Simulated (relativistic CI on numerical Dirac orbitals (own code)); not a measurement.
**Energy levels of Rf CIII**

These numbers are calculated, not measured: Dirac-Coulomb-Breit CI, orbitals from a KLI potential per configuration, model QED (radiative potential, 1s self-energy scaled to tabulated hydrogen-like ionisation energies), unscaled Slater integrals (own radial code, finite nucleus).

Configurations in the expansion: 1s2, 1s 2s, 1s 2p, 1s 3s, 1s 3p, 1s 3d, 1s 4s, 1s 4p, 1s 4d, 1s 4f, 1s 5s, 1s 5p, 1s 5d, 1s 5f, 1s 5g, 1s 6s, 1s 6p, 1s 6d, 2s2. Levels of other configurations are missing.

```
No.  Configuration  Term  J  E (10³ cm⁻¹)    %  Landé g  jj configuration (%)
  1            1s2    1S  0             0  100                   closed (100)
  2          1s 2s    3S  1       1036648  100    1.713           1s 2s (100)
  3          1s 2p   3P°  1       1037637   67    1.044        1s 2p1/2 (100)
  4          1s 2p   3P°  0       1039234  100                 1s 2p1/2 (100)
  5          1s 2s    1S  0       1039635  100                    1s 2s (100)
  6          1s 2p   3P°  2       1103269  100    1.327        1s 2p3/2 (100)
  7          1s 2p   1P°  1       1103854   67    1.184        1s 2p3/2 (100)
  8          1s 3s    3S  1       1249766  100    1.747           1s 3s (100)
  9          1s 3p   3P°  1       1249979   67    1.079        1s 3p1/2 (100)
 10          1s 3p   3P°  0       1250376  100                 1s 3p1/2 (100)
 11          1s 3s    1S  0       1250549  100                    1s 3s (100)
 12          1s 3p   3P°  2       1269564  100    1.359        1s 3p3/2 (100)
 13          1s 3d    3D  2       1269607   60    0.958        1s 3d3/2 (100)
 14          1s 3d    3D  1       1269703  100    0.570        1s 3d3/2 (100)
 15          1s 3p   1P°  1       1269753   67    1.238        1s 3p3/2 (100)
 16          1s 3d    3D  3       1274129  100    1.230        1s 3d5/2 (100)
 17          1s 3d    1D  2       1274185   60    1.106        1s 3d5/2 (100)
 18          1s 4s    3S  1       1321132  100    1.758           1s 4s (100)
 19          1s 4p   3P°  1       1321210   67    1.090        1s 4p1/2 (100)
 20          1s 4p   3P°  0       1321364  100                 1s 4p1/2 (100)
 21          1s 4s    1S  0       1321442  100                    1s 4s (100)
 22          1s 4p   3P°  2       1329325  100    1.371        1s 4p3/2 (100)
 23          1s 4d    3D  2       1329345   60    0.970        1s 4d3/2 (100)
 24          1s 4d    3D  1       1329387  100    0.589        1s 4d3/2 (100)
 25          1s 4p   1P°  1       1329407   67    1.257        1s 4p3/2 (100)
 26          1s 4f   3F°  3       1331275   57    0.955        1s 4f5/2 (100)
 27          1s 4d    3D  3       1331276  100    1.242        1s 4d5/2 (100)
 28          1s 4f   3F°  2       1331291  100    0.721        1s 4f5/2 (100)
 29          1s 4d    1D  2       1331301   60    1.122        1s 4d5/2 (100)
 30          1s 4f   3F°  4       1332175  100    1.177        1s 4f7/2 (100)
```

Energies count from the lowest computed level; ° marks odd parity. Filled j subshells are mostly left out of the jj labels.

The mean weight of the leading LS term, summed over parents, in these 30 levels is 87 %, and that of the leading jj configuration (from the same eigenvectors) 100 %, so jj coupling describes them better and the LS labels are nominal.

At this charge energies of transitions that change n are usually good to better than 1 %, and those within a shell (Δn = 0) to a few per cent.

LS names give the leading component of a level, which can be under half, so a name can repeat, a term be missing and a line seem to break the LS rules.

Time and hardware: a run of the calculation behind this took 2.7 s of wall time on one thread (processor not recorded).
